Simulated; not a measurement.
Values are calculated unless marked as measured or tabulated.
Dynamic dipole polarisability and lines of the rutherfordium ion Rf3+, [Rn] 5f14 7s1. Level of theory: scalar-relativistic Kohn-Sham, PBE, spin-polarised, spherical densities, finite nucleus; open shells are filled with parallel spins first (spin-orbit coupling, left out, can overturn this in heavy ions); Fermi nuclear charge, rms radius of each element as measured or else 0.836 A^(1/3) + 0.57 fm (a radial shooting solver on a logarithmic mesh with Libxc functionals). Time-dependent linear response with the Hartree and adiabatic LDA kernel, continuum included through the Sternheimer equations, no spin-orbit coupling, so fine structure and intercombination lines are absent. Lines are the poles of the dipole polarisability below minus the highest occupied eigenvalue, found on a grid refined at the orbital gaps; the lowest seven at most are given, and weak or close lines can be missed. The first line takes the name of the lowest orbital gap if no other gap lies below it; otherwise a line is named after a gap within 0.6 % of it, if that gap stands alone.

| photon energy (eV) | alpha (bohr^3) |
|---|---|
| 0 | 15.52 |
| 0.467 | 15.55 |
| 2.333 | 16.36 |
| 4.200 | 18.79 |
| 6.066 | 25.54 |
| 7.933 | 63.94 |
| 9.800 | -38.91 |
| 11.666 | -8.855 |
| 13.533 | -2.300 |
| 15.399 | 0.8078 |
| 17.266 | 3.109 |
| 19.132 | 6.020 |
| 20.999 | -35.16 |
| 22.866 | 0.1054 |
| 24.732 | 2.596 |
| 26.599 | 3.926 |

Lines (eV, oscillator strength): 8.779 (141.2 nm, 7s-7p), f = 1.13; 20.820 (59.55 nm, unassigned), f = 0.385. Higher lines, where found, are left out when the end of the mesh affects them. Those listed give 74 % of the static polarisability (sum of f/w^2). Orbital energy gaps for comparison: 7s-7p 8.762 eV; 5f-6d 18.815 eV; 7s-8p 18.831 eV; 5f-6d down 19.457 eV; 7s-9p 22.735 eV. At laser wavelengths: 1550 nm 15.61, 1064 nm 15.72, 780 nm 15.90, 532 nm 16.36, 355 nm 17.60, 266 nm 19.84, 193 nm 28.14 bohr^3.

Cost: the run behind this needed 15 s on one thread (processor not recorded).
